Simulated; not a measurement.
RuCp(CO)2(eta1-allyl) (C₁₀H₁₀O₂Ru). The state is a singlet with charge 0. Geometry PBE-D4/def2-SVP.

Cartesian coordinates in Å:
```
Ru -0.3953 -0.1044 0.4991
C -1.8969 1.0885 1.7518
C -2.6048 0.4640 0.6821
C -2.0974 0.9985 -0.5629
C -1.0876 1.9601 -0.2430
C -0.9449 2.0150 1.1797
H -2.0528 0.9060 2.8220
H -3.4021 -0.2821 0.7839
H -2.4491 0.7405 -1.5688
H -0.5003 2.5367 -0.9681
H -0.2641 2.6693 1.7369
C -0.5710 -1.8293 -0.1577
O -0.7321 -2.9061 -0.5735
C 0.7207 -0.6886 1.8587
O 1.3817 -1.0304 2.7580
C 1.3169 0.1700 -0.8016
C 2.3159 -0.9238 -0.8061
C 2.5036 -1.8182 -1.7995
H 1.7631 1.1162 -0.4321
H 0.8945 0.3311 -1.8144
H 2.9447 -1.0105 0.1004
H 1.8992 -1.7862 -2.7224
H 3.2581 -2.6163 -1.7226
```

In the def2 sets Ru takes a core potential, while STO-3G treats all electrons; there is no spin–orbit coupling. Single mean-field runs in def2-TZVP are fitted with def2-universal-jkfit. The restricted singlet is unstable towards broken spin symmetry in Hartree–Fock (as tested in another run); at HF/STO-3G, PBE-D4/def2-SVP, r2SCAN-D4/def2-TZVP, PBE0-D4/def2-TZVP and others this wasn't settled.

Question: Estimate the orbital energies around the gap (eV) with HF/STO-3G, PBE-D4/def2-SVP, r2SCAN-D4/def2-TZVP, PBE0-D4/def2-TZVP, BHLYP-D4/def2-TZVP.

Answer: 
| orbital | HF/STO-3G | PBE-D4/def2-SVP | r2SCAN-D4/def2-TZVP | PBE0-D4/def2-TZVP | BHLYP-D4/def2-TZVP |
| --- | --- | --- | --- | --- | --- |
| HOMO−5 | -8.64 | -7.38 | -7.68 | -8.63 | -9.68 |
| HOMO−4 | -8.63 | -7.35 | -7.63 | -8.53 | -9.51 |
| HOMO−3 | -7.45 | -6.50 | -6.78 | -7.76 | -8.94 |
| HOMO−2 | -6.60 | -5.95 | -6.25 | -7.22 | -8.25 |
| HOMO−1 | -6.54 | -5.66 | -5.94 | -6.93 | -8.00 |
| HOMO | -5.83 | -5.20 | -5.44 | -6.21 | -6.98 |
| LUMO | 6.53 | -1.73 | -1.68 | -0.86 | 0.25 |
| LUMO+1 | 7.01 | -1.59 | -1.57 | -0.76 | 0.34 |
| LUMO+2 | 7.46 | -0.94 | -0.86 | -0.08 | 0.90 |
| LUMO+3 | 7.56 | -0.82 | -0.73 | 0.03 | 0.96 |
| LUMO+4 | 8.14 | -0.74 | -0.63 | 0.19 | 1.22 |
| LUMO+5 | 8.62 | -0.57 | -0.49 | 0.38 | 1.36 |

Timing: 5 timed runs behind this (inputs of 23 atoms) needed 1.7 to 3.4 s of wall time each (median 2.4 s), on one NVIDIA H100 GPU, with 2 threads of AMD EPYC 7R13. Among them: PBE-D4/def2-SVP single point, 2.1 s; BHLYP-D4/def2-TZVP single point, 2.4 s; r2SCAN-D4/def2-TZVP single point, 2.8 s; PBE0-D4/def2-TZVP single point, 3.4 s. Launch command: `dft run in.yaml --threads 2 --pin off --events-out ev --progress --plain --max-ram 22528MiB --backend cuda --devices 0, --max-vram 18GiB`. Each time covers all that its run computed. The hosts and some GPUs were shared, and the program was a development build.
